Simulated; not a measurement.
Reactions of `FC(F)CC(F)(F)C(F)(F)F`.

Program: an electronic-structure code. Geometries: PBE0-D4/def2-TZVP. ΔE: electronic, gas phase. CBS: MP2 limit from def2 TZ/QZ plus the TZ coupled-cluster correction, frozen cores. This one scheme is used for every species. DFT in def2-TZVPP. Open shells (•) are unrestricted, without spin–orbit coupling. For Br outer-core shells are correlated without core-valence functions, which leaves a few kJ/mol of doubt a bond. Scalar relativity is left out up to krypton. One conformer a species, not always the lowest.

```csv
reaction,MP2/CBS(def2) (kcal/mol),PBE0-D4 (kcal/mol),HF/CBS(def2) (kcal/mol),B97M-V (kcal/mol),CCSD(T)/CBS(def2) (kcal/mol)
`FC(F)CC(F)(F)C(F)(F)F` + CH₄ → `CC(F)(F)CC(F)F` + `FC(F)F`,-7.3,-6.0,-8.1,-3.9,-6.5
`FC(F)CC(F)(F)C(F)(F)F` + `CC(F)F` → `CC(F)(F)CC(F)F` + `FC(F)C(F)(F)F`,-2.2,-1.7,-2.6,-1.3,-2.0
`FC(F)CC(F)(F)C(F)(F)F` + H–F → `FCC(F)F` + `FC(F)C(F)(F)F`,18.7,14.6,7.2,14.4,16.8
`FC(F)CC(F)(F)C(F)(F)F` → `FCC(F)(F)C(F)(F)F` + `[CH]F`,108.0,107.1,89.3,102.9,101.2
`FC(F)CC(F)(F)C(F)(F)F` + H–F → `FCC(F)(F)C(F)(F)F` + `FCF`,20.8,17.1,11.1,16.4,18.9
`FC(F)CC(F)(F)C(F)(F)F` + H–F → `FC(F)(F)C(F)(F)F` + `CC(F)F`,3.5,-0.8,-6.5,-2.6,2.3
`FC(F)CC(F)(F)C(F)(F)F` → `F[C](F)C(F)(F)F`• + `[CH2]C(F)F`•,105.6,95.6,67.6,98.2,101.7
`FC(F)CC(F)(F)C(F)(F)F` + `FC(F)Br` → `FC(F)(F)C(F)(F)Br` + `FC(F)CC(F)F`,0.0,0.8,0.6,0.9,0.4
`FC(F)CC(F)(F)C(F)(F)F` + H₂ → `FC(F)CC(F)F` + `FC(F)F`,-16.6,-16.8,-23.8,-14.7,-16.4
`FC(F)CC(F)(F)C(F)(F)F` + `CC(F)(F)F` → `FC(F)(F)CC(F)(F)F` + `FC(F)CC(F)F`,-1.4,-1.3,-2.6,0.1,-1.2
```

Largest T1 diagnostic: 0.018, for `[CH]F`.

Wall-clock times of runs on species here (2 to 14 atoms): PBE0-D4/def2-TZVPP single point (20 runs), 0.05 to 15 s each on 2 to 4 threads, plus one NVIDIA H100 GPU for 4 of the runs; PBE0-D4/def2-TZVP vibrational analysis (20 runs), 0.15 s to 3.4 min each on 2 to 4 threads, plus one NVIDIA H100 GPU for 7 of the runs. They ran on various AMD EPYC and Arm Neoverse processors (where recorded). Some hosts and some GPUs were shared with other jobs. The program was a development build.
